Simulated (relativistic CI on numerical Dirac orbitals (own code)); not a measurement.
**Energy levels of Cn77+**

Method of calculation: Dirac-Coulomb-Breit CI, separate exchange-only KLI orbitals for each configuration, model QED (radiative potential, 1s self-energy scaled to tabulated hydrogen-like ionisation energies up to Z = 110 and extrapolated), unscaled Slater integrals (own radial code, finite nucleus).

Configuration list (outside the closed core [Ar] 3d10): 4s²4p⁵, 4s²4p⁴4d, 4s4p⁶, 4s²4p⁴4f, 4s4p⁵4d, 4s4p⁵4f, 4s²4p³4d4f, 4s4p⁴4d², 4p⁶4d, 4p⁶4f, 4s²4p⁴5s, 4s4p⁴4f², 4s²4p³4f5s, 4s²4p⁴5p, 4p⁵4d4f, 4s4p⁴4d5s, 4p⁶5s, 4s²4p⁴5d, 4s4p⁵5s, 4s²4p⁴5f, 4s²4p⁴5g, 4s4p⁵5p, 4s²4p⁴6s, 4p⁵4f5s, 4s4p⁵5d, 4s²4p⁴6p, 4s4p⁴5s², 4s²4p³4d², 4s²4p²4d³, 4s²4p²4d²4f, 4s4p³4d³, 4s4p³4d²4f, 4s²4p²4d²5s, 4p⁵4d², 4p⁴4d³, 4p⁴4d²4f, 4p⁴4d²5s, 4s²4p³5s², 4s²4p²4d5s², 4s²4p²4f5s², 4s4p³4d5s², 4s4p³4f5s², 4p⁵4d5s, 4p⁴4d4f5s, 4p⁴4d5s². Double excitations out of closed p, d and f shells are left out; levels of such configurations are missing from the list, as are those of other unlisted configurations, and high levels can miss mixing partners. These lack a partner that the ground configuration has and come out too high: 4s²4p⁴5p, 4s²4p⁴5d, 4s4p⁵5s, 4s²4p⁴5f, 4s²4p⁴5g.

The lowest level is 4s²4p⁵ ²P°3/2, with 100 % of that term; Hund's rules for 4s²4p⁵ give ²P° with J = 3/2, in agreement.

```
No.    Configuration  Term     J  E (10³ cm⁻¹)    %  Next component (%)  Lifetime (s)
  1           4s²4p⁵   ²P°   3/2           0.0  100                                  
  2        4p⁴(1D)4d    ²D   3/2        2367.5   34               33 ⁴D      7.02e-11
  3        4p⁴(3P)4d    ⁴D   5/2        2421.8   32               28 ²F      2.51e-11
  4        4p⁴(3P)4d    ⁴P   1/2        2424.6   53               25 ²P      7.53e-12
  5        4p⁴(3P)4d    ²F   7/2        2435.1   38               29 ²G      7.02e-03
  6        4p⁴(1S)4d    ²D   3/2        2565.3   66               18 ⁴F      4.62e-11
  7        4p⁴(1D)4d    ²F   7/2        3721.6   49               41 ⁴D      4.07e-08
  8        4p⁴(3P)4d    ⁴F   9/2        3733.9   67               33 ²G      4.24e-08
  9        4p⁴(3P)4d    ²P   1/2        3806.5   63               21 ²S      1.03e-12
 10        4p⁴(1S)4d    ²D   5/2        3926.2   57               20 ⁴P      7.72e-10
 11        4p⁴(3P)4d    ²P   3/2        4009.4   45               33 ²D      2.95e-13
 12        4p⁴(3P)4d    ²D   5/2        4058.9   63               18 ⁴D      2.03e-13
 13  4p³(2P°)4d²(3F)   ⁴F°   3/2        4832.5   27              25 ²D°      1.18e-11
 14        4s²4p³4d²   ²F°   5/2        4888.3   24              23 ⁴F°      7.96e-12
 15  4p³(2P°)4d²(3F)   ⁴D°   1/2        4889.2   48              28 ²P°      4.69e-12
 16  4p³(2P°)4d²(3F)   ²G°   7/2        4896.6   27              21 ²F°      1.78e-11
 17  4p³(2P°)4d²(1S)   ²P°   3/2        5040.4   24              20 ²D°      9.37e-12
 18  4p³(2P°)4d²(3F)   ⁴G°   9/2        6171.4   32              17 ²G°      2.14e-11
 19        4s²4p³4d²   ²F°   7/2        6195.8   22              19 ⁴F°      5.00e-12
 20  4p³(2P°)4d²(3P)   ⁴D°   5/2        6261.4   26              21 ⁴P°      8.10e-12
 21  4p³(2P°)4d²(3F)   ²F°   5/2        6269.9   24              15 ⁴D°      1.18e-12
 22  4p³(2P°)4d²(3F)   ⁴D°   3/2        6277.2   32              18 ²D°      8.76e-13
 23  4p³(2D°)4d²(3P)   ⁴P°   1/2        6278.4   39              21 ²S°      7.93e-13
 24  4p³(2P°)4d²(1G)   ²H°  11/2        6283.7   42              31 ⁴G°      7.98e-11
 25  4p³(2P°)4d²(1G)   ²F°   7/2        6301.3   28              26 ²G°      1.98e-12
 26  4p³(2P°)4d²(1G)   ²G°   9/2        6330.8   24              15 ²H°      1.64e-12
 27  4p³(2P°)4d²(3F)   ²G°   7/2        6387.5   18              16 ⁴F°      4.07e-13
 28  4p³(2P°)4d²(1G)   ²F°   5/2        6415.9   25              22 ²D°      4.15e-13
 29  4p³(2P°)4d²(3P)   ²P°   3/2        6451.3   20              18 ⁴P°      2.71e-13
 30  4p³(2P°)4d²(1G)   ²F°   5/2        6464.5   25              19 ²D°      5.46e-13
```

Energies count from the lowest computed level; ° marks odd parity; lifetimes are radiative, by E1, M1, E2, M2, E3 decay to levels of this space only. Percentages are summed over parent terms; the parents shown are those of the largest component, closed shells are left out there.

The mean weight of the leading LS term, summed over parents, in these 30 levels is 39 %, and that of the leading jj configuration (from the same eigenvectors) 95 %, so jj coupling describes them better and the LS labels are nominal.

At this charge energies of transitions that change n are usually good to better than 1 %, and those within a shell (Δn = 0) to a few per cent.

LS names give the leading component of a level, which can be under half, so a name can repeat, a term be missing and a line seem to break the LS rules.

The run behind this took 24 s on one thread of Intel Xeon Platinum 8259CL (Skylake/Cascade Lake). The host was shared, so the time is rough.
